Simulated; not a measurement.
Values are calculated unless marked as measured or tabulated.
Cf+, 97 electrons, occupied as [Rn] 5f10 7s1 (the NIST ground configuration). Code: a radial shooting solver on a logarithmic mesh with Libxc functionals. Model: Dirac Kohn-Sham, B86b exchange with PBE correlation, spin-unpolarised, spherical densities, point nucleus; open shells are shared between the two j in proportion to 2j + 1.

Normalised radial functions P(r) = r R(r) (large component), r in bohr:

r	5f5/2	5f7/2
0.0005125	0.0000	0.0000
0.0007057	0.0000	0.0000
0.0009641	0.0000	0.0000
0.001328	0.0000	0.0000
0.001828	0.0000	0.0000
0.002518	0.0000	0.0000
0.00344	0.0000	0.0000
0.004737	0.0000	0.0000
0.006524	0.0001	0.0000
0.008984	0.0002	0.0001
0.01227	0.0005	0.0003
0.0169	0.0014	0.0011
0.02328	0.0041	0.0034
0.03206	0.0115	0.0098
0.04379	0.0296	0.0261
0.06031	0.0720	0.0650
0.08305	0.1567	0.1445
0.1144	0.2940	0.2761
0.1563	0.4471	0.4272
0.2152	0.5158	0.5033
0.2963	0.3442	0.3509
0.4081	-0.1114	-0.0821
0.5575	-0.6460	-0.6061
0.7678	-0.9716	-0.9415
1.057	-0.9337	-0.9262
1.456	-0.6762	-0.6885
1.989	-0.4018	-0.4233
2.739	-0.1955	-0.2166
3.772	-0.0775	-0.0924
5.195	-0.0229	-0.0304
7.097	-0.0046	-0.0070
9.774	-0.0005	-0.0009

5f5/2: eigenvalue -11.465 eV, 1 radial node at r = 0.382 bohr, <r> = 1.17 bohr, 90 % of the charge inside 1.90 bohr. 5f7/2: eigenvalue -9.847 eV, 1 radial node at r = 0.388 bohr, <r> = 1.22 bohr, 90 % of the charge inside 2.00 bohr.

The run behind this took 0.24 s (wall time) on one thread (processor not recorded).
